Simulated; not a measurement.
The chromium ion Cr5+, configuration [He] 2s2 2p5 3s2 3p6 3d2 (not the ground configuration).

Calculated with a radial shooting solver on a logarithmic mesh with Libxc functionals: scalar-relativistic Kohn-Sham, BLYP, spin-polarised, spherical densities, finite nucleus; open shells are filled with parallel spins first; Fermi nuclear charge, rms radius 3.6452 fm.

Energy parts (eV):
total: -27839.613
kinetic: 28131.941
electron-nucleus: -64571.158
Hartree: 9820.842
exchange-correlation: -1221.237

Orbitals (lengths in bohr, moments of r in powers of bohr; <r^-3> diverges for s and p1/2; r(90%) holds 90 % of the orbital's charge):
orbital  occ.  eigenvalue (eV)     <r^2>  <r^-3>       <r^4>  r(90%)
1s up       1        -6036.877  0.005427       -  0.00007569   0.113
1s down     1        -6033.369  0.005421       -  0.00007553   0.113
2s up       1        -794.1082   0.09849       -     0.01686   0.447
2s down     1        -786.7729   0.09873       -     0.01696   0.448
2p up       3        -693.0537   0.07952   376.5     0.01279   0.416
2p down     2        -685.0534   0.07982   375.6     0.01290   0.417
3s up       1        -161.7775    0.8054       -       1.013    1.24
3s down     1        -158.3711    0.8154       -       1.041    1.25
3p up       3        -132.2054    0.8657   54.31       1.233    1.31
3p down     3        -128.8140    0.8813   53.28       1.283    1.32
3d up       2         -85.3619    0.9663   6.113       1.830    1.44
3d down     0         -82.0084     1.008   5.859       2.009    1.48

The highest occupied level is 3d up at -85.362 eV. Spin moment in Bohr magnetons: 3. The density falls to 0.001 e/bohr^3 at r = 2.35 bohr.

Cost: the run behind this took 0.13 s of wall time on one thread (processor not recorded).
